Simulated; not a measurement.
An input meant for BCl2F (charge 0, singlet).

```yaml
crystal:
  periodic: [false, false, false]
  atoms:
    - {symbol: B, position_ang: [-0.368702, -0.077672, 0.177236]}
    - {symbol: Cl, position_ang: [1.728330, -0.118496, 0.024233]}
    - {symbol: Cl, position_ang: [-0.854614, 1.578818, 0.036239]}
    - {symbol: F, position_ang: [-1.013933, -1.259506, 0.006498]}
basis:
  gaussian: {orbitals: def2-mTZVPP, fitting: {mean_field: cc-pVTZ-jkfit}, nuclear_model: gaussian}
hamiltonian: {xc: {name: PBE0}, dispersion: d4}
scf: {omitted_lower_state_checks: [starts]}
relax: {f_tol: 0.001, max_steps: 1}
output: {forces: true}
```

```sh
$ dft run in.yaml --threads 4 --pin off --events-out ev --progress --plain --max-ram 3916MiB
```

Output, abridged:

```
Functional definition: PBE0
400 factors; integrals over basis functions are off by at most 2.9e-1 eV
mean field evaluation 1: about -28429.9433 eV, gradient 2.8e1 eV
mean field evaluation 2: about -28428.0930 eV, gradient 4.6e1 eV
mean field evaluation 4: about -28431.2801 eV, gradient 9.4e-1 eV
mean field evaluation 8: about -28431.2820 eV, gradient 3.8e-2 eV
mean field -28431.28203655 eV, -1044.8303434281 hartree, gradient 4.2e-5 eV, S^2 0.000000; 0 other end points of the search recorded, 0 dependent functions left out
reference -28431.28206072 eV, -1044.8303443162 hartree; 24, 24 occupied and 73, 73 virtual orbitals, 400 factors
relax step   1: F+E_penalty+E_count = -28431.36265893 eV  Δ(F+E_penalty+E_count) = +0.000e0 eV  max|allowed force component| = 3.346e0 eV/Å  Δτ_max = 0.0000 Å  (23 SCF iters, accepted)
Error: geometry relaxation did not converge after 1 steps: max|allowed force component| = 3.35e0 eV/Å (threshold 1.0e-3). Raise `relax.max_steps` over both its present limit and 1, loosen `relax.f_tol`, or start from a geometry closer to equilibrium. Where this run's directory can be resumed (`checkpoint.write`), a resume goes on for up to `relax.max_steps` more
```

What is wrong with this run?

The relaxation is allowed too few steps for its threshold. The SCF steps converged, but the relaxation ran out of steps.

Timing: the run behind this (4 atoms in its input) lasted 0.3 s of wall time on 4 threads of Intel Xeon 6975P-C. The host was shared with other jobs. The program was a development build.
